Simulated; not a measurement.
The radon ion Rn+, 85 electrons, occupied as [Hg] 6p5.

All-electron calculation, Dirac Kohn-Sham, PBE, spin-unpolarised, spherical densities, finite nucleus; open shells fill j = l - 1/2 first; Fermi nuclear charge, rms radius 5.6915 fm. Program: a radial shooting solver on a logarithmic mesh with Libxc functionals.

Energy parts (eV):
part                       energy
total                  -642504.27
kinetic                 761093.70
electron-nucleus      -1636047.40
Hartree                 243986.40
exchange-correlation    -11536.97

Orbitals (lengths in bohr, moments of r in powers of bohr; r(90%) holds 90 % of the orbital's charge):
orbital,occ.,eigenvalue (eV),r(90%),small-component weight
1s1/2,2,-98364.27,0.0277,1.09e-01
2s1/2,2,-17903.19,0.0985,2.53e-02
2p1/2,2,-17235.18,0.0857,2.55e-02
2p3/2,4,-14484.75,0.0982,2.21e-02
3s1/2,2,-4396.866,0.240,8.60e-03
3p1/2,2,-4091.564,0.231,8.56e-03
3p3/2,4,-3469.504,0.255,7.57e-03
3d3/2,4,-2970.344,0.229,7.46e-03
3d5/2,6,-2840.092,0.236,7.20e-03
4s1/2,2,-1054.831,0.511,3.03e-03
4p1/2,2,-919.8338,0.517,2.93e-03
4p3/2,4,-763.4821,0.567,2.55e-03
4d3/2,4,-544.1529,0.583,2.34e-03
4d5/2,6,-515.0193,0.599,2.25e-03
4f5/2,6,-228.7533,0.635,1.90e-03
4f7/2,8,-221.7125,0.644,1.86e-03
5s1/2,2,-209.6424,1.09,8.82e-04
5p1/2,2,-160.6813,1.16,7.93e-04
5p3/2,4,-128.0110,1.28,6.69e-04
5d3/2,4,-57.6997,1.56,4.82e-04
5d5/2,6,-53.2763,1.62,4.55e-04
6s1/2,2,-30.3860,2.65,1.73e-04
6p1/2,2,-18.6813,3.15,1.24e-04
6p3/2,3,-14.7482,3.58,9.56e-05

The highest occupied level is 6p3/2 at -14.748 eV. Summed over all electrons, <r^2> = 64.55 bohr^2, which gives a Langevin (diamagnetic) susceptibility term of -51.1 x 10^-6 cm^3/mol. For comparison, the ionisation energy in NIST's Atomic Spectra Database is 19.0 eV (theoretical). In exact Kohn-Sham theory the highest level is minus the ionisation energy, but local and semilocal functionals leave it too shallow, through self-interaction and a potential that decays too fast; potentials with the right tail come closer. The density falls to 0.001 e/bohr^3 at r = 4.27 bohr.

Beside tabulated values, note that spin-unpolarised runs miss the spin-polarisation part of the exchange energy of open shells.

The run behind this needed 0.23 s of wall time on one thread of Arm Neoverse N1. The host was shared with other jobs.
